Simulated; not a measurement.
Basis sets compared for Au(CO)Cl (AuCClO). Charge 0, multiplicity 1. Geometry PBE-D4/def2-TZVP. The program on 4 threads of INTEL XEON PLATINUM 8581C on a shared host; times are rough, and most runs start from earlier orbitals.

| atom | x (Å) | y (Å) | z (Å) |
| --- | --- | --- | --- |
| Au1 | -0.405 | -0.451 | -0.284 |
| C2 | 0.732 | 0.818 | 0.517 |
| O3 | 1.424 | 1.590 | 1.004 |
| Cl4 | -1.751 | -1.957 | -1.237 |

In the def2 sets Au takes a core potential; there is no spin–orbit coupling.

Binding counts from free atoms (Au doublet, C triplet, O triplet, Cl doublet) in the same basis, without a counterpoise term.

```csv
level,functions,energy (Eh),HOMO (eV),LUMO (eV),binding per atom (eV),wall time
PBE-D4/def2-SVP,78,-708.8375,-6.91,-3.21,4.32,0.4 s
PBE-D4/def2-TZVP (with forces),139,-709.1434,-7.10,-3.31,4.31,0.8 s
r2SCAN-D4/def2-TZVP,139,-709.3786,-7.37,-3.16,4.16,1.3 s
PBE0-D4/def2-SVP,78,-708.8154,-8.09,-2.38,4.04,0.65 s
PBE0-D4/def2-TZVP,139,-709.1205,-8.27,-2.43,4.06,0.85 s
```

Problem. Estimate the rows for PBE-D4/def2-TZVPD, r2SCAN-D4/def2-TZVPD, PBE0-D4/def2-TZVPD.

Solution. 
```
               level  functions  energy (Eh)  HOMO (eV)  LUMO (eV)  binding per atom (eV)  wall time
   PBE-D4/def2-TZVPD        166    -709.1459      -7.16      -3.36                   4.31      0.9 s
r2SCAN-D4/def2-TZVPD        166    -709.3809      -7.42      -3.21                   4.17      1.6 s
  PBE0-D4/def2-TZVPD        166    -709.1227      -8.33      -2.48                   4.07      1.3 s
```

Hardware for the timed runs behind this: 4 threads of Intel Xeon Platinum 8581C. The machines were shared with other jobs. The program was a development build.
